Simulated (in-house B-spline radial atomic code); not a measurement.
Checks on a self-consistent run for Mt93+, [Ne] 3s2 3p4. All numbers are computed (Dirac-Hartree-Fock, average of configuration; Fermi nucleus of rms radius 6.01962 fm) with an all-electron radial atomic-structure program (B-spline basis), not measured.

```tsv
orbital	q	ε (Eh)	<1/r>	<r²>	small-component weight
1s1/2	2	-6930.97522	173.645	0.000154918	0.19214
2s1/2	2	-1671.20883	46.4324	0.0021727	0.047702
2p1/2	2	-1636.21230	46.699	0.001419	0.048004
2p3/2	4	-1288.09186	28.1217	0.00251461	0.037389
3s1/2	2	-658.18319	17.3585	0.0130934	0.018401
3p1/2	1.3333	-644.99328	17.3663	0.011357	0.018394
3p3/2	2.6667	-550.15523	12.275	0.0159611	0.01554
```

Electron-electron repulsion V_ee = 1961.2978 hartree.

Problem. What total energy follows from the eigenvalues?

Solution. The eigenvalues count the repulsion twice, so E = Σqε - V_ee = -29272.598 - 1961.298 = -31233.896 hartree; the run printed -31233.896.

Problem. Does the Dirac virial theorem hold?

Solution. For a point nucleus E = -2c²Σq·w, with w the small-component weight. Here Σq·w = 0.82801 and c = 137.0360, so the ratio E/(-2c²Σq·w) is 1.004359; the finite nucleus accounts for the departure from 1.

Problem. What diamagnetic shielding (Lamb formula) and susceptibility (Langevin formula) do the radii give?

Solution. σ = (α²/3)Σq<1/r> = 736.645/(3·137.036²) = 13076 ppm, and χ = -0.79199×10⁻⁶·Σq<r²> = -0.08034×10⁻⁶ cm³/mol with Σq<r²> = 0.10144 bohr². Both are non-relativistic formulas without the paramagnetism of open shells; for so heavy an element the full relativistic shielding is larger by tens of per cent and can be twice as large.

Timing: the run behind this took 0.14 s of wall time on one thread (processor not recorded).
